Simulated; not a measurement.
Isomers of CH5FOSi, B3LYP-D3(BJ)/def2-TZVP minima; one conformer of each, the lowest of an xTB search, which can miss the lowest at this level.

A: C[SiH](O)F

B: CO[SiH2]F

Codes used: the program.

### Question
Put the candidates in order of electronic energy, lowest first, for B97M-V/def2-TZVPP.

### Answer
A (0.00 kcal/mol), B (28.90 kcal/mol)
